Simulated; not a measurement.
The numbers below are computed, except where a source is named.
Lu4+, configuration [Xe] 4f13 (the NIST ground configuration). Level of theory: scalar-relativistic Kohn-Sham, r2SCAN, spin-unpolarised, spherical densities, finite nucleus; meta-GGA in the generalised Kohn-Sham scheme; Fermi nuclear charge, rms radius 5.37 fm (a radial shooting solver on a logarithmic mesh with Libxc functionals).

Normalised radial functions P(r) = r R(r), r in bohr:

r              4d       6s
0.001735   0.0001   0.0379
0.002333   0.0001   0.0464
0.003137   0.0003   0.0559
0.004217   0.0007   0.0655
0.00567    0.0016   0.0739
0.007623   0.0036   0.0787
0.01033    0.0082   0.0763
0.01389    0.0176   0.0622
0.01867    0.0373   0.0323
0.02511    0.0761  -0.0144
0.03376    0.1485  -0.0707
0.04538    0.2718  -0.1157
0.06151    0.4621  -0.1156
0.08269    0.6855  -0.0427
0.1112     0.8536   0.0848
0.1495     0.7966   0.1756
0.201      0.3515   0.1130
0.2702    -0.4413  -0.1004
0.3662    -1.2350  -0.2575
0.4923    -1.5092  -0.1185
0.6619    -1.1938   0.2261
0.8899    -0.6444   0.4126
1.196     -0.2339   0.1850
1.622     -0.0509  -0.3349
2.18      -0.0063  -0.6957
2.931     -0.0003  -0.6657
3.941     0.0000  -0.3611
5.298     0.0000  -0.1050
7.123     0.0000  -0.0142

4d: eigenvalue -244.38 eV, 1 radial node at r = 0.232 bohr, <r> = 0.546 bohr, 90 % of the charge inside 0.819 bohr. 6s (empty): eigenvalue -32.914 eV, 5 radial nodes at r = 0.0231, 0.0920, 0.238, 0.549, 1.34 bohr, <r> = 2.65 bohr, 90 % of the charge inside 3.77 bohr.

Time and hardware: the run behind this needed 0.19 s of wall time on one thread (processor not recorded).
